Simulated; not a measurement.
The chromium ion Cr3+, configuration [Ar] 3d3. Method: Dirac Kohn-Sham, PBE, spin-unpolarised, spherical densities, finite nucleus; open shells are shared between the two j in proportion to 2j + 1; Fermi nuclear charge, rms radius 3.6452 fm; computed with a radial shooting solver on a logarithmic mesh with Libxc functionals.

Normalised radial functions P(r) = r R(r) (large component), r in bohr:

r          2p1/2   2p3/2    3p1/2
0.004309  0.0096  0.0076   0.0036
0.004858  0.0119  0.0096   0.0044
0.005477  0.0146  0.0120   0.0054
0.006176  0.0181  0.0152   0.0067
0.006963  0.0224  0.0191   0.0083
0.007851  0.0278  0.0240   0.0103
0.008852  0.0344  0.0301   0.0128
0.009981  0.0426  0.0377   0.0158
0.01125   0.0527  0.0472   0.0196
0.01269   0.0651  0.0589   0.0242
0.01442   0.0816  0.0745   0.0303
0.01626   0.1006  0.0926   0.0374
0.01833   0.1237  0.1148   0.0460
0.02067   0.1519  0.1419   0.0564
0.0233    0.1859  0.1747   0.0690
0.02628   0.2269  0.2143   0.0841
0.02963   0.2757  0.2619   0.1022
0.0334    0.3337  0.3184   0.1235
0.03766   0.4019  0.3850   0.1485
0.04246   0.4812  0.4629   0.1775
0.04788   0.5726  0.5528   0.2107
0.05398   0.6765  0.6553   0.2482
0.06086   0.7928  0.7704   0.2897
0.06862   0.9207  0.8974   0.3347
0.07737   1.0587  1.0348   0.3821
0.08724   1.2037  1.1797   0.4305
0.09836   1.3517  1.3280   0.4775
0.1109    1.4969  1.4744   0.5202
0.125     1.6325  1.6119   0.5548
0.141     1.7504  1.7323   0.5767
0.159     1.8414  1.8267   0.5809
0.1792    1.8968  1.8861   0.5621
0.2021    1.9088  1.9026   0.5154
0.2278    1.8719  1.8703   0.4369
0.2569    1.7840  1.7870   0.3244
0.2896    1.6475  1.6545   0.1782
0.3266    1.4691  1.4794   0.0022
0.3682    1.2603  1.2728  -0.1962
0.4151    1.0360  1.0495  -0.4060
0.4681    0.8123  0.8256  -0.6133
0.5278    0.6049  0.6170  -0.8026
0.595     0.4255  0.4357  -0.9581
0.6763    0.2725  0.2803  -1.0708
0.7625    0.1666  0.1722  -1.1168
0.8597    0.0941  0.0977  -1.1026
0.9694    0.0486  0.0508  -1.0330
1.093     0.0228  0.0240  -0.9192
1.232     0.0096  0.0101  -0.7763
1.389     0.0036  0.0038  -0.6210
1.567     0.0012  0.0012  -0.4693
1.766     0.0003  0.0004  -0.3336
1.991     0.0001  0.0001  -0.2219
2.245     0.0000  0.0000  -0.1372
2.532     0.0000  0.0000  -0.0782
2.854     0.0000  0.0000  -0.0406
3.218     0.0000  0.0000  -0.0190
3.629     0.0000  0.0000  -0.0079
4.091     0.0000  0.0000  -0.0029

2p1/2: eigenvalue -606.72 eV, 0 radial nodes, <r> = 0.258 bohr, 90 % of the charge inside 0.424 bohr. 2p3/2: eigenvalue -598.07 eV, 0 radial nodes, <r> = 0.261 bohr, 90 % of the charge inside 0.428 bohr. 3p1/2: eigenvalue -84.446 eV, 1 radial node at r = 0.327 bohr, <r> = 0.933 bohr, 90 % of the charge inside 1.43 bohr.

Time and hardware: the calculation behind this took 0.11 s of wall time on one thread of Arm Neoverse N1. The host was shared with other jobs.
